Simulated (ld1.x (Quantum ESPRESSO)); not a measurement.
**Building the PAW potential for lithium (LDA (PZ), non-relativistic).**

- Element: lithium (Li)
- Generator: ld1.x (Quantum ESPRESSO) 7.5
- Type: PAW
- Functional: LDA (PZ)
- Relativity: non-relativistic
- Frozen core: [He]
- Valence charge: 1
- Reference configuration: 2s0 2p1
- Partial waves: 2s (bound, empty): rcut 2.00, rcutus 2.20 bohr; 2s channel at 0.2 Ry: rcut 2.00, rcutus 2.20 bohr; 2p (bound): rcut 3.75, rcutus 4.55 bohr; 2p channel at 0.25 Ry: rcut 3.75, rcutus 4.55 bohr; 3d channel at 0.05 Ry: rcut 3.70, rcutus 5.10 bohr
- Local potential: all-electron potential smoothed inside 4.75 bohr (lloc = -1)
- Core correction: a·sin(br)/r model core, default radius (core density twice the valence density)
- Augmentation charge: BESSEL, radius 2.25 bohr

All-electron outer shells of the reference configuration (LDA (PZ), non-relativistic, ld1.x):

```tsv
shell	level (eV)	outermost node (bohr)	outermost maximum (bohr)
1s	-52.54	–	0.36
2s	-3.34	0.84	3.08
2p	-1.58	–	3.81
```

(1) Is the overlap operator S = 1 + Σ q|β⟩⟨β| positive definite (Bessel basis up to 400 Ry)?

## Answers

(1) No: its lowest eigenvalue is -0.124, in the s channel, so the generalised eigenproblem breaks down once the basis is large enough.

Test run stopped at test 1 of 4 (negative rho).

The ghost test of this file was not conclusive. Its overlap operator is not positive definite in a basis up to 400 Ry (lowest eigenvalue s -0.12), so the file is unfit for use: the generalised eigenproblem breaks down once the basis is large enough, and its test numbers describe a broken file.

Timing: the run behind this took 2.7 s of wall time on one thread (processor not recorded).
